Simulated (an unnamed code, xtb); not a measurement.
**Relative energy of two structures of C2H7MoNO2**

Structure X is a singlet given by its coordinates and structure Y is a singlet given by its coordinates. Both are isolated molecules in the gas phase, relaxed with PBE0-D4/def2-SVP.

X (Å):

```yaml
atoms:
  - { symbol: C, position_ang: [-1.5616, -0.9082, 1.5860] }
  - { symbol: C, position_ang: [1.3740, -0.3655, -1.6773] }
  - { symbol: Mo, position_ang: [0.0042, 0.7162, -0.4950] }
  - { symbol: N, position_ang: [0.9956, 1.5342, 0.6613] }
  - { symbol: O, position_ang: [-0.7454, 1.8140, -1.5197] }
  - { symbol: O, position_ang: [-1.1555, -0.4817, 0.3197] }
  - { symbol: H, position_ang: [-2.5497, -0.4846, 1.8309] }
  - { symbol: H, position_ang: [-1.6480, -2.0069, 1.5881] }
  - { symbol: H, position_ang: [-0.8404, -0.6088, 2.3654] }
  - { symbol: H, position_ang: [2.0834, 0.3121, -2.1756] }
  - { symbol: H, position_ang: [0.8134, -0.9256, -2.4436] }
  - { symbol: H, position_ang: [1.9387, -1.0656, -1.0418] }
  - { symbol: H, position_ang: [1.3119, 2.4356, 1.0166] }
```

Close contacts (Å): C1–O6 1.40, C2–Mo3 2.11, Mo3–N4 1.73, Mo3–O5 1.68, Mo3–O6 1.86, C1–H7 1.10, C1–H8 1.10, C1–H9 1.10, C2–H10 1.10, C2–H11 1.10, C2–H12 1.10, Mo3–H11 2.67, Mo3–H13 2.64, N4–H13 1.02.

Y (Å):

```xyz
13

C    -0.5830    1.7249   -2.9862
C    -0.8931    0.7036    1.0874
Mo    0.5291    1.6533   -0.1493
N    -0.3456    1.9427   -1.6050
O     1.7310    0.5205   -0.4579
O     1.1219    3.2486    0.6492
H     0.1211    0.9888   -3.4145
H    -1.6097    1.3492   -3.1362
H    -0.4925    2.6685   -3.5512
H    -1.7519    1.3744    1.2482
H    -1.2555   -0.2312    0.6339
H    -0.4186    0.4699    2.0552
H     0.9554    4.1470    0.3460
```

Close contacts (Å): C1–N4 1.42, C2–Mo3 2.11, Mo3–N4 1.72, Mo3–O5 1.68, Mo3–O6 1.88, C1–H7 1.11, C1–H8 1.10, C1–H9 1.10, C2–H10 1.10, C2–H11 1.10, C2–H12 1.10, Mo3–H12 2.68, Mo3–H13 2.58, O6–H13 0.96.

Estimate E(Y) − E(X) at the level CCSD(T)/def2-SVP + ΔMP2/def2-TZVPP.

Calculated at CCSD(T)/def2-SVP + ΔMP2/def2-TZVPP: E(Y) − E(X) = −9.9 kcal/mol, so structure Y lies lower.

The same difference at several levels:

| level | geometry | E(Y) − E(X) (kcal/mol) | departure from the last row (kcal/mol) | job, with rough time for the two |
| --- | --- | --- | --- | --- |
| PBE0-D4/def2-SVP | PBE0-D4/def2-SVP | −9.2 | +0.7 | optimisation, 2.5 min |
| HF/def2-SVP | PBE0-D4/def2-SVP | −7.1 | +2.7 | part of the CCSD(T) run |
| MP2/def2-SVP | PBE0-D4/def2-SVP | −10.9 | −1.0 | part of the CCSD(T) run |
| CCSD(T)/def2-SVP | PBE0-D4/def2-SVP | −8.5 | +1.4 | single point |
| CCSD(T)/def2-SVP + ΔMP2/def2-TZVPP | PBE0-D4/def2-SVP | −9.9 |  | single point, 3.5 min |

The levels shown agree on the order. The largest departure from CCSD(T)/def2-SVP + ΔMP2/def2-TZVPP is that of HF/def2-SVP, 2.7 kcal/mol. Levels run at GFN2-xTB geometries aren't shown. The last row adds to CCSD(T) the change of the MP2 difference between the two basis sets, here −1.4 kcal/mol.

With thermal terms from frequencies at re-optimised GFN2-xTB minima (ideal gas, soft modes damped towards free rotors, one conformer each, 298.15 K, 1 atm): the zero-point term adds −0.4 kcal/mol; ΔH is −10.1 and ΔG −10.3 kcal/mol.

The T1 diagnostic of structures X and Y is large, so the coupled-cluster value is less sure. The correlated steps freeze 5 core orbitals. Atoms past krypton carry core potentials in the def2 sets and no spin–orbit term is included. Programs: unnamed code, xtb 6.7.1; the last row on 2 threads of Arm Neoverse V2 on a shared host.

Wall time of the runs with 13 atoms in the input: unnamed code (10 runs), 0.68 to 87 s each. They ran on 2 threads of Arm Neoverse V2. Each time covers all that its run computed. The machines were shared, so the times are rough. The unnamed code was a development build.
